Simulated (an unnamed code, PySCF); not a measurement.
Gas-phase reaction (SMILES): F[SiH2]N[SiH3] → F[SiH2] + [NH][SiH3]; the N-Si bond at the site shown breaks (other sites are not compared here).

Geometries: B3LYP-D3(BJ)/def2-TZVP minima from the unnamed code, one conformer each, not searched for the lowest. Cores are frozen in the correlated levels unless marked. UHF or UKS for open shells. No spin-orbit coupling. No relativistic terms. CBS marks a two-point X^-3 extrapolation of the correlation energy; Hartree-Fock from the larger set. [CCSD(T)-MP2]/basis is that difference in the basis named. Thermal terms are rigid-rotor harmonic-oscillator values from B3LYP-D3(BJ) frequencies (unnamed code or PySCF) at 298.15 K and 1 atm. 1 Eh = 627.5095 kcal/mol. Electronic entropy comes from spin alone.

| species | E, RI-MP2/CBS(aug-cc-pV(T+d)Z,aug-cc-pV(Q+d)Z)+[CCSD(T)-MP2]/aug-cc-pV(T+d)Z (unnamed code) (Eh) | E, wB97M-V/def2-TZVPD (unnamed code) (Eh) | H - E (Eh) | G - E (Eh) |
|---|---|---|---|---|
| F[SiH2]N[SiH3] | -736.37197 | -737.29288 | 0.06968 | 0.03113 |
| F[SiH2] | -390.06133 | -390.53492 | 0.02153 | -0.00685 |
| [NH][SiH3] | -346.11275 | -346.56245 | 0.04123 | 0.00982 |

Question: Work out ΔE and ΔH, ΔG, ΔS and the equilibrium constant at 298.15 K at the first level, then ΔH at the second.

Answer: 
1. ΔE = [(-390.06133) + (-346.11275)] - [(-736.37197)] = 0.19789 Eh = 124.2 kcal/mol at RI-MP2/CBS(aug-cc-pV(T+d)Z,aug-cc-pV(Q+d)Z)+[CCSD(T)-MP2]/aug-cc-pV(T+d)Z.
2. The terms H - E add up to -0.00692 Eh, so ΔH = (0.19789 + (-0.00692))×627.5095 = 119.8 kcal/mol.
3. The terms G - E add up to -0.02816 Eh, so ΔG = 106.5 kcal/mol, and ΔS = (-0.00692 - (-0.02816))×627509.5/298.15 = 44.7 cal/(mol K).
4. log10 K = -ΔG/(RT ln 10) = -78.1, with RT ln 10 = 1.3642 kcal/mol.
5. With ΔH and ΔS taken as constant, ΔG changes sign near ΔH/ΔS = 2680 K, a rough figure that leaves out heat capacities.
6. At wB97M-V/def2-TZVPD the same steps give ΔE = 122.7 and ΔH = 118.3 kcal/mol, a shift of -1.5 from the first level.
7. These values are not checked against measurement here, since the tables used lack a sound gas-phase enthalpy of formation for at least one species.
